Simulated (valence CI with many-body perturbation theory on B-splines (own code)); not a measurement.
Level structure of Mc81+

Computed by configuration interaction combined with many-body perturbation theory (CI+MBPT): six valence electrons over a frozen Dirac-Fock core [Ar] 3d10, a basis of 9 s, 9 p, 8 d, 6 f, 3 g, 1 h functions for each j, with the one-electron correlation potential Σ1 (screened to all orders), the two-electron term Σ2, the three-electron term Σ3, Breit, model QED; selected single and double excitations, second order for the rest, scaled by the run's own slope (own B-spline code, finite nucleus).

No measured spectrum was set against this ion. As an estimate, large intervals hold to a few tenths of a per cent, small ones and those within an open d or f shell to about a per cent. Among the levels kept, up to 740 cm⁻¹ of a level comes from second order outside the variational space, and about a tenth of that is noise between levels of different J, which matters for small intervals. The start configuration was taken from a lighter ion of the sequence.

Levels 1 to 37 of 37, with energies above the lowest level, (4s^2 4p1/2^2 4p3/2^2) J=2. "Leading %" is the weight of the configuration and term that name the level; weights of strongly mixed levels are sums over their largest components and can fall short, so below about 35 % the name and the second component can differ from the true leading terms, or belong to a minority configuration. In the jj column 3d3/2^4 stands for four electrons in 3d with j = 3/2. Lifetimes count E1, E2, E3, M1 and M2 decay at the calculated energies, and are blank where another channel may lead or the interval is too uncertain; long ones can be off by a factor of two.

| No. | Configuration | Term | J | E (eV) | Leading % | g | Lifetime | Leading jj |
| --- | --- | --- | --- | --- | --- | --- | --- | --- |
| 1 | 4s2.4p4 | 3P | 2 | 0.0 | 67 | 1.321 |  | 4s^2 4p1/2^2 4p3/2^2 (100 %) |
| 2 | 4s2.4p4 | 1S | 0 | 16.6 | 66 |  | 75.6 ms | 4s^2 4p1/2^2 4p3/2^2 (100 %) |
| 3 | 4s2.4p3.4d | 3D° | 2 | 311.2 | 33 | 1.044 | 17.0 ps | 4s^2 4p1/2^2 4p3/2 4d3/2 (100 %) |
| 4 | 4s2.4p3.4d | 3P° | 0 | 317.1 | 66 |  | 2.07 s | 4s^2 4p1/2^2 4p3/2 4d3/2 (100 %) |
| 5 | 4s2.4p3.4d | 3D° | 1 | 318.9 | 36 | 1.070 | 7.32 ps | 4s^2 4p1/2^2 4p3/2 4d3/2 (100 %) |
| 6 | 4s2.4p3.4d | 3F° | 3 | 319.1 | 27 | 1.062 | 47.4 ps | 4s^2 4p1/2^2 4p3/2 4d3/2 (100 %) |
| 7 | 4s2.4p3.4d | 3F° | 4 | 505.5 | 52 | 1.238 | 26.5 ns | 4s^2 4p1/2^2 4p3/2 4d5/2 (100 %) |
| 8 | 4s2.4p3.4d | 3D° | 2 | 515.2 | 34 | 1.209 | 592 fs | 4s^2 4p1/2^2 4p3/2 4d5/2 (100 %) |
| 9 | 4s2.4p3.4d | 3D° | 3 | 533.1 | 48 | 1.216 | 221 fs | 4s^2 4p1/2^2 4p3/2 4d5/2 (99 %) |
| 10 | 4s2.4p3.4d | 3D° | 1 | 540.7 | 31 | 1.069 | 349 fs | 4s^2 4p1/2^2 4p3/2 4d5/2 (100 %) |
| 11 | 4s2.4p2.4d2 | 3F | 2 | 628.7 | 41 | 0.773 | 6.21 ps | 4s^2 4p1/2^2 4d3/2^2 (100 %) |
| 12 | 4s2.4p2.4d2 | 3P | 0 | 646.7 | 59 |  | 4.99 ps | 4s^2 4p1/2^2 4d3/2^2 (100 %) |
| 13 | 4s2.4p2.4d2 | 3F | 3 | 828.7 | 30 | 1.061 | 631 fs | 4s^2 4p1/2^2 4d3/2 4d5/2 (88 %) |
| 14 | 4s2.4p2.4d2 | 1G | 4 | 831.1 | 19 | 1.030 | 1.79 ps | 4s^2 4p1/2^2 4d3/2 4d5/2 (73 %) |
| 15 | 4s2.4p2.4d2 | 3F | 2 | 836.7 | 21 | 1.124 | 461 fs | 4s^2 4p1/2^2 4d3/2 4d5/2 (90 %) |
| 16 | 4s2.4p2.4d2 | 3P | 1 | 842.7 | 38 | 1.492 | 367 fs | 4s^2 4p1/2^2 4d3/2 4d5/2 (100 %) |
| 17 | 4s2.4p3.4f | 3F | 3 | 855.8 | 29 | 0.984 | 327 fs | 4s^2 4p1/2^2 4p3/2 4f5/2 (88 %) |
| 18 | 4s2.4p3.4f | 3F | 2 | 861.2 | 36 | 0.920 | 403 fs | 4s^2 4p1/2^2 4p3/2 4f5/2 (91 %) |
| 19 | 4s2.4p3.4f | 3D | 1 | 864.1 | 60 | 0.482 | 495 fs | 4s^2 4p1/2^2 4p3/2 4f5/2 (100 %) |
| 20 | 4s2.4p3.4f | 3G | 4 | 873.4 | 22 | 1.050 | 218 fs | 4s^2 4p1/2^2 4p3/2 4f5/2 (71 %) |
| 21 | 4s2.4p3.4f | 3G | 5 | 922.0 | 52 | 1.188 | 1.01 ps | 4s^2 4p1/2^2 4p3/2 4f7/2 (100 %) |
| 22 | 4s2.4p3.4f | 3F | 3 | 922.6 | 33 | 1.138 | 1.11 ps | 4s^2 4p1/2^2 4p3/2 4f7/2 (99 %) |
| 23 | 4s2.4p3.4f | 3F | 4 | 924.6 | 47 | 1.154 | 1.16 ps | 4s^2 4p1/2^2 4p3/2 4f7/2 (94 %) |
| 24 | 4s2.4p3.4f | 1D | 2 | 937.2 | 29 | 1.037 | 1.14 ps | 4s^2 4p1/2^2 4p3/2 4f7/2 (98 %) |
| 25 | 4s2.4p2.4d2 | 3F | 4 | 1043.8 | 34 | 1.178 | 181 fs | 4s^2 4p1/2^2 4d5/2^2 (97 %) |
| 26 | 4s2.4p2.4d2 | 3P | 2 | 1048.7 | 23 | 1.187 | 187 fs | 4s^2 4p1/2^2 4d5/2^2 (99 %) |
| 27 | 4s2.4p2.4d2 | 3P | 0 | 1064.8 | 62 |  | 187 fs | 4s^2 4p1/2^2 4d5/2^2 (99 %) |
| 28 | 4s2.4p4 | 3P | 1 | 1104.5 | 100 | 1.488 | 43.1 ps | 4s^2 4p1/2 4p3/2^3 (100 %) |
| 29 | 4s2.4p4 | 1D | 2 | 1111.7 | 67 | 1.147 | 20.9 ps | 4s^2 4p1/2 4p3/2^3 (99 %) |
| 30 | 4s2.4p2.4d.4f | 3H° | 4 | 1159.1 | 42 | 0.820 | 8.52 ps | 4s^2 4p1/2^2 4d3/2 4f5/2 (100 %) |
| 31 | 4s2.4p2.4d.4f | 3F° | 2 | 1166.1 | 38 | 0.823 | 716 fs | 4s^2 4p1/2^2 4d3/2 4f5/2 (100 %) |
| 32 | 4s2.4p2.4d.4f | 3G° | 3 | 1179.6 | 40 | 0.816 | 288 fs | 4s^2 4p1/2^2 4d3/2 4f5/2 (99 %) |
| 33 | 4s2.4p2.4d.4f | 3D° | 1 | 1190.8 | 37 | 0.877 | 424 fs | 4s^2 4p1/2^2 4d3/2 4f5/2 (100 %) |
| 34 | 4s2.4p2.4d.4f | 3G° | 4 | 1234.1 | 24 | 1.058 | 1.14 ps | 4s^2 4p1/2^2 4d3/2 4f7/2 (99 %) |
| 35 | 4s2.4p2.4d.4f | 3F° | 3 | 1240.0 | 25 | 1.136 | 1.10 ps | 4s^2 4p1/2^2 4d3/2 4f7/2 (99 %) |
| 36 | 4s2.4p2.4d.4f | 3H° | 5 | 1243.5 | 28 | 1.028 | 1.26 ps | 4s^2 4p1/2^2 4d3/2 4f7/2 (98 %) |
| 37 | 4s2.4p2.4d.4f | 3P° | 2 | 1247.2 | 25 | 1.301 | 1.02 ps | 4s^2 4p1/2^2 4d3/2 4f7/2 (100 %) |

The ionisation energy to 4s2.4p3 2P°_3/2 of the next ion comes out as 6979 eV. All 37 levels together are meant to be complete up to 1293.3 eV.

Time and hardware: the run behind this needed 9.6 min of wall time on one thread of Intel Xeon at 2.3 GHz. The host was shared with other jobs.
